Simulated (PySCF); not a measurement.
Species: CH3F3SeSi.
SMILES: `FC(F)(F)[Se][SiH3]`

Computed with PySCF at PBE0/pcSseg-1, non-relativistic, on one gas-phase PBE0-D3(BJ)/def2-SVP geometry that isn't relaxed in the solvent. The solvent is an IEF-PCM continuum (van der Waals radii × 1.2). Only the electrostatic response of the medium enters. Spin–orbit coupling is left out although an atom past zinc is present.

```
run  E − E(gas) (kcal/mol)  HOMO (eV)  HOMO–LUMO gap (eV)  dipole (D)
gas                   0.00      -7.53                6.81        1.81
  P                  -1.61      -7.47                6.91        2.32
  Q                  -1.14      -7.47                6.88        2.17
```

Q: The runs were made in chloroform and water. Which run belongs to which solvent?

A: P = water, Q = chloroform. The dielectric constants are 4.711 (chloroform), 78.36 (water), and the energy falls further as ε rises. In this model the ground state sees the solvent through ε alone.

Q: How constant is the ratio of the lowering to (ε − 1)/(2ε + 1)?

A: 
```csv
solvent,(ε − 1)/(2ε + 1),E − E(gas) (kcal/mol),ratio (kcal/mol),polarisation term (kcal/mol)
chloroform,0.356,-1.14,-3.2,-1.24
water,0.490,-1.61,-3.3,-1.81
```

The ratio changes by +2.6 % in size from chloroform to water. The polarisation term is half the interaction of the solute with the induced surface charges.

Hardware: Arm Neoverse V1, one thread, no GPU, shared host with 32 logical CPUs at a one-minute load of 22. Cost: 12 s of wall time, 1.0 GiB resident at most. This is the whole shielding run at PBE0/pcSseg-1 in water, SCF included.

The values belong to the conformer `[F:1][C:2]([F:3])([F:4])[Se:5][SiH3:6]`: F1–C2–Se5–Si6 64°.
